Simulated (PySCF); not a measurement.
Compound: C5H7F2NOSi.
Geometry (PBE0-D3(BJ)/def2-SVP, Å), atoms numbered from 1 in this order:
```xyz
17
C5H7F2NOSi angstrom
N     -0.1999    3.2538    1.1238
C     -0.0713    2.4001    0.3496
Si     0.1450    1.0404   -0.8956
C     -1.3271   -0.1322   -0.8835
C     -1.2934   -1.0470    0.3358
F     -1.5910   -0.2933    1.4445
O     -0.0923   -1.7027    0.5189
C      1.0174   -0.9121    0.8973
C      1.5448   -0.0795   -0.2702
F      2.6479    0.6337    0.1467
H      0.3914    1.6801   -2.2145
H     -1.2591   -0.7555   -1.7908
H     -2.2888    0.4012   -0.9234
H     -2.0527   -1.8423    0.2609
H      0.7632   -0.2554    1.7460
H      1.7966   -1.6103    1.2352
H      1.8505   -0.7669   -1.0812
```

Computed with PySCF at B3LYP/def2-SVPD, non-relativistic, on one gas-phase PBE0-D3(BJ)/def2-SVP geometry that isn't relaxed in the solvent. The solvent is an IEF-PCM continuum (Bondi radii, 1.10 Å for H, scaled by 1.2), and excitations are vertical TDDFT with non-equilibrium linear response and a frozen core. Only the electrostatic response of the medium enters.

Gas-phase singlets (H = HOMO, L = LUMO):

```json
{"state": "S1", "E (eV)": "6.357", "λ (nm)": "195", "f": "0.011", "leading configurations": "H→L 94%"}
{"state": "S2", "E (eV)": "6.583", "λ (nm)": "188", "f": "0.007", "leading configurations": "H→L+1 88%"}
{"state": "S3", "E (eV)": "6.760", "λ (nm)": "183", "f": "0.023", "leading configurations": "H-1→L 41%, H-1→L+1 25%"}
{"state": "S4", "E (eV)": "6.914", "λ (nm)": "179", "f": "0.029", "leading configurations": "H-1→L 43%, H-1→L+1 33%"}
{"state": "S5", "E (eV)": "7.005", "λ (nm)": "177", "f": "0.005", "leading configurations": "H-2→L 38%, H-3→L 30%"}
```

Q: How does the list change in acetonitrile (ε = 35.69)?

A: 
| state | E (eV) | λ (nm) | f | leading configurations | change by rank (eV) |
| --- | --- | --- | --- | --- | --- |
| S1 | 6.106 | 203 | 0.015 | H→L 97% | -0.251 |
| S2 | 6.329 | 196 | 0.009 | H→L+1 91% | -0.254 |
| S3 | 6.559 | 189 | 0.053 | H-1→L 70%, H-1→L+1 23% | -0.201 |
| S4 | 6.693 | 185 | 0.042 | H-1→L+1 65%, H-1→L 24% | -0.221 |
| S5 | 7.056 | 176 | 0.012 | H-2→L 47%, H-3→L 34% | +0.051 |

Q: The ground-state energy changes by -0.424 eV from gas to acetonitrile. By how much does the total energy of gas-phase S1 change?

A: E(S1) = E(S0) + excitation energy, so it changes by -0.424 − 0.251 = -0.675 eV: it is lowered more than the ground state, which is what a red shift means. This is the vertical state, with the slow part of the continuum still set for S0.

Q: How do the frontier levels move from gas to acetonitrile?

A: 
```tsv
orbital	gas (eV)	solvent (eV)	change (eV)
LUMO+2	0.09	0.43	+0.34
LUMO+1	-0.85	-0.82	+0.03
LUMO	-1.06	-1.02	+0.04
HOMO	-8.31	-8.00	+0.31
HOMO-1	-8.77	-8.45	+0.32
HOMO-2	-9.43	-9.19	+0.24
HOMO-3	-9.73	-9.76	-0.03
```

The HOMO–LUMO gap goes from 7.25 to 6.97 eV. Rows go by rank; for HOMO-3 and HOMO-2 the atom shares or the degeneracy differ between the runs, so the row needn't follow one orbital.

Time: 1.9 min wall; peak memory 1.2 GiB. Hardware: one thread, Arm Neoverse N1 (aarch64), shared host with 64 logical CPUs at a one-minute load of 55. This is the whole response run at B3LYP/def2-SVPD in acetonitrile, SCF included.
